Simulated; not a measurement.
Starting geometry of a relaxation: C5H7N (intended: SMILES CC1=CCN=C1), positions of C1 and N5 exchanged.

```xyz
13

C     -1.5641     1.0803     0.4229
C      0.4160     0.0591     0.0401
C     -0.4865    -0.8755    -0.1974
C     -1.8440    -0.3024     0.0482
N      1.8882    -0.0760    -0.1707
C     -0.2872     1.2700     0.4107
H      2.1281     0.1090    -1.2385
H      2.4299     0.6622     0.4571
H      2.2241    -1.0969     0.1092
H     -0.2720    -1.8820    -0.5330
H     -2.3493    -0.8340     0.8820
H     -2.4561    -0.3340    -0.8778
H      0.1730     2.2200     0.6474
```
Charge 0, spin multiplicity 1.

Problem. Where does a relaxation with B3LYP (VWN5)-D3(BJ)/def2-TZVP, restricted take it?

Solution. After 15 energy evaluations the energy has fallen by 20.9 kcal/mol and it keeps the bonding that the shown geometry already has, which is not the intended one. The end point (Cs): minimum.

Final geometry:
Bonds (Å): C1–C4 1.537, C1–C6 1.376, C2–C3 1.341, C2–N5 1.505, C2–C6 1.440, C3–C4 1.512, C3–H10 1.083, C4–H11 1.096, C4–H12 1.096, N5–H7 1.022, N5–H8 1.022, N5–H9 1.020, C6–H13 1.088; angles (°): C4–C1–C6 103.7, C3–C2–N5 122.5, C3–C2–C6 115.3, N5–C2–C6 122.2, C2–C3–C4 102.6, C2–C3–H10 128.1, C4–C3–H10 129.3, C1–C4–C3 108.7, C1–C4–H11 109.7, C1–C4–H12 109.7, C3–C4–H11 111.6, C3–C4–H12 111.6, H11–C4–H12 105.4, C2–N5–H7 110.1, C2–N5–H8 110.1, C2–N5–H9 111.1, H7–N5–H8 107.5, H7–N5–H9 108.9, H8–N5–H9 108.9, C1–C6–C2 109.7, C1–C6–H13 127.1, C2–C6–H13 123.2.

Another start of this set ends 99.3 kcal/mol lower at this level (the intended structure, SMILES CC1=CCN=C1; Cs). Bonds are judged by distance (1.2 times the sum of covalent radii, 1.32 for bridging hydrogen, 1.5 where pieces are held stiffly; atoms across a flat four-ring of two O, N, S or halogen bridges, and doubly bridged s-block atoms, are not joined).
